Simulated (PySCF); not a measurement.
CH₆F₂Si₂, singlet, geometry from GFN2-xTB.

Input for PySCF:
```python
from pyscf import gto, scf, dft
from pyscf.prop import polarizability

mol = gto.Mole()
mol.atom = '''
    Si    0.962748    0.152010   -0.431771
    F     1.727673   -0.231861    0.928753
    F     0.875463    1.746891   -0.252611
    Si   -1.137980   -0.780882   -0.479695
    C    -2.158595   -0.279997    1.044471
    H     1.974882   -0.023909   -1.456418
    H    -1.853073   -0.355625   -1.693323
    H    -1.040498   -2.248248   -0.527309
    H    -2.273613    0.799806    1.101976
    H    -3.153558   -0.716701    1.020086
    H    -1.677540   -0.606410    1.963402
'''
mol.basis = '6-31g'
mol.charge = 0
mol.spin = 0
mol.verbose = 3
mol.build()

mf = dft.RKS(mol)
mf.xc = 'pbe'
mf.kernel()
alpha = mf.Polarizability().polarizability()[2, 2]
print('alpha_zz =', alpha)
```

Question: What is the computed Mulliken (on the basis functions themselves) charges in atom order (PySCF with PBE/6-31G, polarisability)?

Answer: Si1 0.95, F2 -0.41, F3 -0.41, Si4 0.23, C5 -0.73, H6 -0.12, H7 -0.05, H8 -0.05, H9 0.20, H10 0.20, H11 0.20

Question: What is the computed HOMO energy (PBE/6-31G, polarisability)?

Answer: -7.39 eV

Question: Predict the total energy from PBE/6-31G, polarisability.

Answer: -819.7735 Eh

Question: Give the polarisability along z at the level PBE/6-31G, polarisability.

Answer: 51.5 bohr³
